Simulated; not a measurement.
Geometry optimisation, DFT PBEsol, scalar-relativistic, plane waves, PAW.

input.yaml

```yaml
crystal:
  lattice:
    - [5.784133, 0.0, 0.0]
    - [2.892067, 5.009207, 0.0]
    - [0.0, 0.0, 17.722725]
  atoms:
    - { symbol: Ag, position: [0.1666667, 0.1666667, 0.0564247] }
    - { symbol: Ag, position: [0.6666667, 0.1666667, 0.0564247] }
    - { symbol: Ag, position: [0.1666667, 0.6666667, 0.0564247] }
    - { symbol: Ag, position: [0.6666667, 0.6666667, 0.0564247] }
    - { symbol: Ag, position: [-0.1666667, 0.3333333, 0.189664] }
    - { symbol: Ag, position: [0.3333333, 0.3333333, 0.189664] }
    - { symbol: Ag, position: [-0.1666667, 0.8333333, 0.189664] }
    - { symbol: Ag, position: [0.3333333, 0.8333333, 0.189664] }
    - { symbol: Ag, position: [0.0, 0.0, 0.3229032] }
    - { symbol: Ag, position: [0.5, 0.0, 0.3229032] }
    - { symbol: Ag, position: [0.0, 0.5, 0.3229032] }
    - { symbol: Ag, position: [0.5, 0.5, 0.3229032] }
    - { symbol: O, position: [0.6419573, 0.6683051, 0.4069761] }
    - { symbol: O, position: [0.4516864, 0.8157622, 0.4634008] }
    - { symbol: H, position: [0.2994697, 0.9337279, 0.4351884] }
basis:
  ecutwfc: 420.0
kpoints:
  mp_grid: { grid: [3, 3, 1] }
hamiltonian:
  xc: pbesol
scf:
  occupations: { method: gaussian, width: 0.15 }
  lower_state_search: "off"
relax:
  f_tol: 0.03
  max_steps: 60
  adjacent_minimum: "off"
  constraints: [{ sites: [0, 1, 2, 3] }]
```

Launched with:

```bash
$ dft run input.yaml --threads 4 --pin off --max-ram 10240MiB --backend cpu --events-out ev --progress --plain --runs-dir out
```

**Question.** Where does it end, and by what steps?

**Answer.** The run converged. Limits of this set-up: thin slab, slab without dipole correction, odd electron count without spin, open-shell adsorbate without spin. After 12 steps the energy has fallen by 0.548 eV; H15 moved furthest, 1.67 Å.

| step | energy less start (eV) | largest force component (eV/Å) | accepted |
| --- | --- | --- | --- |
| 0 | 0.0000 | 2.482 | yes |
| 1 | -0.3197 | 0.395 | yes |
| 2 | -0.3905 | 0.371 | yes |
| 3 | -0.4344 | 0.301 | yes |
| 4 | -0.4681 | 0.252 | yes |
| 5 | -0.4916 | 0.300 | yes |
| 6 | -0.5122 | 0.314 | yes |
| 7 | -0.5295 | 0.277 | yes |
| 8 | -0.5403 | 0.194 | yes |
| 9 | -0.5444 | 0.243 | yes |
| 10 | -0.5475 | 0.118 | yes |
| 11 | -0.5480 | 0.034 | yes |
| 12 | -0.5482 | 0.004 | yes |

```xyz
15
Lattice="5.7841 0.0000 0.0000 2.8921 5.0092 0.0000 0.0000 0.0000 17.7227" Properties=species:S:1:pos:R:3
Ag 1.446 0.835 1.000
Ag 4.338 0.835 1.000
Ag 2.892 3.339 1.000
Ag 5.784 3.339 1.000
Ag 0.000 1.691 3.305
Ag 2.892 1.671 3.335
Ag 1.428 4.165 3.304
Ag 4.357 4.164 3.311
Ag 0.002 -0.001 5.532
Ag 2.897 0.057 5.614
Ag 1.492 2.479 5.611
Ag 4.292 2.474 5.617
O 5.800 3.332 7.097
O 5.974 3.226 8.538
H 5.197 3.731 8.852
```

The run took 59 s on 4 threads of Intel(R) Xeon(R) 6975P-C (Granite Rapids), with other jobs on the host, peak memory 1.6 GiB.
